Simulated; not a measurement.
Effect of the nuclear size on the seaborgium ion Sg2+, [Rn] 5f14 6d3 7s1. Method: Dirac Kohn-Sham, LDA (Slater exchange, Perdew-Wang correlation), spin-unpolarised, spherical densities, finite nucleus; open shells fill j = l - 1/2 first; Fermi nuclear charge, rms radius 5.97 fm; computed with a radial shooting solver on a logarithmic mesh with Libxc functionals. The rms radius is varied about that value; shifts are against it.

[
 {"rms radius (fm)": "5.2387", "total energy shift (eV)": "-334", "density at nucleus (e/bohr^3)": "2.267e+07", "1s1/2 shift (meV)": "-122000", "2s1/2 shift (meV)": "-24200", "6s1/2 shift (meV)": "-101", "6p1/2 shift (meV)": "-8.56", "7s1/2 shift (meV)": "-13.0", "6d3/2 shift (meV)": "3.53", "7p1/2 (empty) shift (meV)": "-0.086"},
 {"rms radius (fm)": "5.6444", "total energy shift (eV)": "-149", "density at nucleus (e/bohr^3)": "2.136e+07", "1s1/2 shift (meV)": "-54600", "2s1/2 shift (meV)": "-10800", "6s1/2 shift (meV)": "-44.9", "6p1/2 shift (meV)": "-3.83", "7s1/2 shift (meV)": "-5.78", "6d3/2 shift (meV)": "1.58", "7p1/2 (empty) shift (meV)": "-0.040"},
 {"rms radius (fm)": "5.9666", "total energy shift (eV)": "0", "density at nucleus (e/bohr^3)": "2.043e+07", "1s1/2 shift (meV)": "0.000", "2s1/2 shift (meV)": "0.000", "6s1/2 shift (meV)": "0.000", "6p1/2 shift (meV)": "0.000", "7s1/2 shift (meV)": "0.000", "6d3/2 shift (meV)": "0.000", "7p1/2 (empty) shift (meV)": "0.000"},
 {"rms radius (fm)": "6.5454", "total energy shift (eV)": "271", "density at nucleus (e/bohr^3)": "1.897e+07", "1s1/2 shift (meV)": "99600", "2s1/2 shift (meV)": "19700", "6s1/2 shift (meV)": "81.8", "6p1/2 shift (meV)": "7.02", "7s1/2 shift (meV)": "10.5", "6d3/2 shift (meV)": "-2.87", "7p1/2 (empty) shift (meV)": "0.077"},
 {"rms radius (fm)": "7.3151", "total energy shift (eV)": "640", "density at nucleus (e/bohr^3)": "1.734e+07", "1s1/2 shift (meV)": "235000", "2s1/2 shift (meV)": "46400", "6s1/2 shift (meV)": "193", "6p1/2 shift (meV)": "16.6", "7s1/2 shift (meV)": "24.8", "6d3/2 shift (meV)": "-6.77", "7p1/2 (empty) shift (meV)": "0.193"}
]

Slopes of the eigenvalues against <r^2> in GHz/fm^2, as finite differences over the two radii next to the reference (eigenvalue slopes, not the field-shift constants of lines): 1s1/2 3400000, 2s1/2 671000, 6s1/2 2790, 6p1/2 239, 7s1/2 359, 6d3/2 -97.9, 7p1/2 (empty) 2.58.

Time and hardware: 5 timed runs behind this needed 0.23 to 0.24 s of wall time each (median 0.23 s), on one thread (processor not recorded).
